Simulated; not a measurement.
Frontier orbitals of C2H5F3OSn, SMILES `FC(F)(F)C[O][SnH3]`.

```xyz
12

F    -0.2779   -1.4587   -2.5948
C     0.0212   -0.3179   -1.9523
F    -0.7871    0.6338   -2.4234
F     1.2711    0.0145   -2.2819
C    -0.1411   -0.5172   -0.4592
O     0.1680    0.6648    0.1941
Sn    0.1115    0.7769    2.1657
H    -1.1801   -0.8436   -0.3027
H     0.5195   -1.3537   -0.1868
H    -1.4910    0.4135    2.6261
H     0.5736    2.3785    2.4691
H     1.2122   -0.3909    2.7460
```

Charge 0, multiplicity 1. Correlated methods include outer-core shells of Sn, which these sets cover unevenly. Sn: def2 effective core potential. The structure was optimised at the PBE0-D4/def2-TZVP level. It is one conformer, not always the lowest. Basis def2-TZVPP, the Gaussian-basis code of the program.

| functional | HOMO (eV) | LUMO (eV) |
| --- | --- | --- |
| revPBE | -6.48 | -1.48 |

Give HOMO and LUMO (eV) with LDA (SPW92), PBE, BLYP, r2SCAN, B97M-V, PBE0, B3LYP, r2SCANh, r2SCAN0, HSE06 (plane-wave form), BHLYP, CAM-B3LYP, LC-ωPBE, ωB97X-V, ωB97M-V. (Estimate.)

The calculation gave: 
```
             functional    HOMO   LUMO
            LDA (SPW92)   -6.67  -1.88
                    PBE   -6.54  -1.60
                   BLYP   -6.47  -1.52
                 r2SCAN   -6.89  -1.25
                 B97M-V   -7.07  -1.49
                   PBE0   -8.14  -0.82
                  B3LYP   -7.91  -1.07
                r2SCANh   -7.49  -0.98
                r2SCAN0   -8.39  -0.60
HSE06 (plane-wave form)   -7.73  -1.18
                  BHLYP   -9.69  -0.12
              CAM-B3LYP   -9.60   0.03
                LC-ωPBE  -10.91   1.17
                ωB97X-V  -10.60   1.02
                ωB97M-V  -10.53   0.68
```

B3LYP here is the variant with VWN-RPA as its local correlation; programs differ in this. LC-ωPBE has ω = 0.4 bohr⁻¹. Positive LUMOs are unbound and depend on the basis.

Wall-clock times of runs on this molecule (12 atoms): LC-wPBE/def2-TZVPP single point, 4.3 s; PBE0-D4/def2-TZVPP single point, 6.5 s; wB97X-V/def2-TZVPP single point, 14 s; wB97M-V/def2-TZVPP single point, 20 s; PBE0-D4/def2-TZVP relaxation, 57 s; PBE0-D4/def2-TZVP vibrational analysis, 6.6 min. They ran on 4 threads of Arm Neoverse V1. The hosts were shared, and the program was a development build.
